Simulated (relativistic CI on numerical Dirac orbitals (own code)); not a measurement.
What each ingredient does to the levels of Bk XLIII

Base calculation: Dirac-Coulomb-Breit CI, KLI orbitals optimised for each configuration, model QED (radiative potential, 1s self-energy scaled to tabulated hydrogen-like ionisation energies), unscaled Slater integrals.

Configuration list (outside the closed core [Ar] 3d10): 4s²4p⁶4d¹⁰4f⁹, 4s²4p⁶4d⁹4f¹⁰, 4s²4p⁶4d¹⁰4f⁷5s², 4s²4p⁵4d¹⁰4f¹⁰, 4s4p⁶4d¹⁰4f¹⁰, 4p⁶4d¹⁰4f¹¹, 4p⁶4d¹⁰4f¹⁰5s. Levels of other configurations are missing.

Variants: (1) Breit term removed. Shifts of the energy above 4s²4p⁶4d¹⁰4f⁹ ⁴I°15/2, in cm⁻¹, for the lowest level and the first level of each name with at least 55 % of one term (blank where a level changes its place among those of its configuration and J or its character, or is not in the variant):

| Level | Base | Δ(1) |
| --- | --- | --- |
| 4s²4p⁶4d¹⁰4f⁹ ⁴I°15/2 | 0 | 0 |
| 4s²4p⁶4d¹⁰4f⁹ ⁶H°13/2 | 116567 | +3019 |
| 4s²4p⁶4d¹⁰4f⁹ ⁴M°21/2 | 164799 | +11186 |
| 4s²4p⁶4d¹⁰4f⁹ ⁴M°19/2 | 294847 | +13545 |
| 4s²4p⁶4d¹⁰4f⁹ ⁴P°1/2 | 307785 | +3318 |

At this charge energies of transitions that change n are usually good to better than 1 %, and those within a shell (Δn = 0) to a few per cent.

Ionisation energy from the two ground configurations alone: base 2027.95 eV. The NIST ASD value (theoretical) is 1970 eV. The gap of more than 2 % comes from missing correlation, or from a tabulated value that is itself an estimate.

LS names give the leading component of a level, which can be under half, so a name can repeat, a term be missing and a line seem to break the LS rules.

Run times: of two timed runs behind this, the shorter needed 1.7 s of wall time and the longer 2 s, on one thread (processor not recorded).
